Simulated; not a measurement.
Computed with an electronic-structure code on PBE0-D4/def2-TZVP structures; ΔE is electronic, products minus reactants. CCSD(T)/CBS adds triple-zeta CCSD(T) − MP2 to the extrapolated MP2 energy (def2 sets, frozen cores). This one scheme is used for every species. DFT in def2-TZVPP. B3LYP here is the variant with VWN-RPA as its local correlation; programs differ in this. For Se outer-core shells are correlated without core-valence functions, which leaves a few kJ/mol of doubt a bond. Scalar relativity is left out up to krypton. Each species was taken in one conformer, which may not be the lowest.

Consider the ligand exchange at the Al–N bond: `[NH2][AlH][OH]` + `C[SeH]` → `C[Se][AlH][OH]` + NH₃.

`[NH2][AlH][OH]`:

Cartesian coordinates in Å:
```
N 0.684 -0.848 0.774
Al 0.021 0.205 -0.472
O -1.406 1.041 -0.088
H 0.282 -0.989 1.686
H 1.523 -1.395 0.668
H 0.737 0.352 -1.872
H -1.842 1.635 -0.695
```

`C[SeH]`:

```xyz
6

C    -0.058    0.455    0.296
Se   -0.328   -1.430   -0.118
H     0.998    0.667    0.440
H    -0.593    0.637    1.227
H    -0.477    1.083   -0.487
H     0.458   -1.412   -1.358
```

`C[Se][AlH][OH]`:

Z-matrix (Å, degrees):
```
C
Se 1 1.966
H 1 1.089 2 110.8
H 1 1.088 2 108.2 3 120.3
H 1 1.087 2 108.2 3 -120.3
Al 2 2.306 1 96.9 3 -0.7
O 6 1.691 2 121.5 1 -179.8
H 6 1.576 2 119.8 1 0.2
H 7 0.955 6 125.1 2 0.1
```

NH₃:

Cartesian coordinates in Å:
```
N 0.079 -0.165 -0.214
H -0.302 -0.703 0.555
H 0.856 0.371 0.154
H -0.633 0.498 -0.494
```

```json
{"level": "B3LYP-D4", "ΔE (kJ/mol)": "-21.7"}
{"level": "ωB97X-V", "ΔE (kJ/mol)": "-21.6"}
{"level": "PBE", "ΔE (kJ/mol)": "-28.2"}
{"level": "HF/def2-TZVPP", "ΔE (kJ/mol)": "-17.4"}
{"level": "CCSD/def2-TZVPP", "ΔE (kJ/mol)": "-20.9"}
{"level": "CCSD(T)/def2-TZVPP", "ΔE (kJ/mol)": "-23.4"}
{"level": "HF/CBS(def2)", "ΔE (kJ/mol)": "-15.6"}
{"level": "MP2/CBS(def2)", "ΔE (kJ/mol)": "-29.3"}
```

(1) What does CCSD(T)/CBS give? (Best estimate.)

Largest T1 diagnostic among the species: 0.011.

Results:

(1) The program gave: -26.9 kJ/mol. The listed levels differ from it by 5.2, 5.3, -1.3, 9.5, 6.0, 3.5, 11.3, -2.4 kJ/mol.

In def2-TZVPP, CCSD(T) changes the Hartree–Fock value by −5.9 kJ/mol (the triples alone add −2.5 kJ/mol) and MP2 changes it by −8.3 kJ/mol. The D4 term adds −4.4 kJ/mol with B3LYP and −2.5 kJ/mol with PBE0; it sums over pairs of atoms, weighted by their polarisabilities, and B3LYP, whose exchange is more repulsive, gets the larger term.

CCSD(T)/CBS has its own doubt, a few kJ/mol and more with outer-core shells, so smaller differences from it don't rank the levels.

Wall-clock times of runs on species here (4 to 9 atoms): PBE0-D4/def2-TZVPP single point (4 runs), 0.46 to 2.2 s each on 2 to 4 threads; B3LYP-D4/def2-TZVPP single point (4 runs), 0.83 to 3.5 s each on 2 to 4 threads; wB97X-V/def2-TZVPP single point (4 runs), 1.9 to 6 s each on 2 to 4 threads; PBE0-D4/def2-TZVP relaxation (4 runs), 2.4 to 19 s each on 2 to 4 threads; CCSD(T)/def2-TZVPP single point (4 runs), 1.6 to 82 s each on 2 to 4 threads; PBE0-D4/def2-TZVP vibrational analysis (3 runs), 7.5 to 62 s each on 2 threads. They ran on AMD EPYC 7R13 or Arm Neoverse V2 (where recorded). Some hosts were shared with other jobs. The program was a development build.
